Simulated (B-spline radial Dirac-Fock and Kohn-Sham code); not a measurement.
## Electron momentum distribution of Po⁵²⁺: Compton profiles

System: the Po⁵²⁺ ion, [Ar] 3d10 4s2 4p2.

The run's input, task.json:

```json
{"items": [{
  "Z": 84,
  "q": 52,
  "cfg": [[1, 0, 2], [2, 0, 2], [2, 1, 6], [3, 0, 2], [3, 1, 6], [3, 2, 10], [4, 0, 2], [4, 1, 2]],
  "A": 209,
  "rrms": 5.5628,
  "do": ["scatter"],
  "s": [0.0, 0.09, 0.11, 0.12, 0.14, 0.17, 0.2, 0.23, 0.26, 0.31, 0.35, 0.41, 0.48, 0.56, 0.65, 0.75, 0.87, 1.01, 1.17, 1.36, 1.58, 1.84, 2.13],
  "pz": [0, 0.1, 0.2, 0.3, 0.4, 0.5, 0.6, 0.8, 1.0, 1.2, 1.4, 1.6, 1.8, 2.0, 2.5, 3.0, 4.0, 5.0, 7.0, 10.0, 15.0, 20.0, 30.0, 40.0, 60.0, 100.0],
  "hv_scatter": [1000, 5000, 20000, 30000, 50000, 200000, 500000, 1000000]
}]}
```

Run with: `python xray_run.py task.json out`

Method: the impulse approximation on configuration-average Dirac-Fock orbitals. Computed with a radial B-spline solver. pz is in atomic units of momentum; subshell profiles are per electron, for a selection of subshells; open shells are spread over both j values by their weights.

```csv
pz,J total,J 2p1/2,J 3p1/2,J 4s1/2,J 4p3/2
2.5,1.075,0.0147,0.0378,0.0708,0.0700
3,1.037,0.0147,0.0377,0.0587,0.0668
4,0.9565,0.0147,0.0371,0.0377,0.0569
5,0.8782,0.0147,0.0362,0.0238,0.0438
7,0.7479,0.0146,0.0325,0.0152,0.0198
10,0.5968,0.0144,0.0237,0.0134,0.00805
15,0.3754,0.0134,0.00920,0.00325,0.00592
20,0.2290,0.0117,0.00283,0.00171,0.00170
30,0.09637,0.00751,0.00147,0.000799,0.000569
40,0.04668,0.00416,0.00117,0.000146,0.000410
60,0.01544,0.00115,0.000369,5.38e-05,9.33e-05
100,0.003457,0.000125,3.83e-05,2.33e-05,5.58e-06
```

Task: What is the peak value J(0), and which subshell contributes most to it?

Result: J(0) = 1.178. The 4s1/2 subshell gives the largest part, 19 %.

Mean momentum ⟨p⟩ by subshell (a.u.): 1s1/2 94.3, 2s1/2 33.7, 2p1/2 44.1, 2p3/2 37.2, 3s1/2 17.4, 3p1/2 20.6, 3p3/2 18.6, 3d3/2 22.2, 3d5/2 21.6, 4s1/2 10.8, 4p1/2 12.1, 4p3/2 11.4.
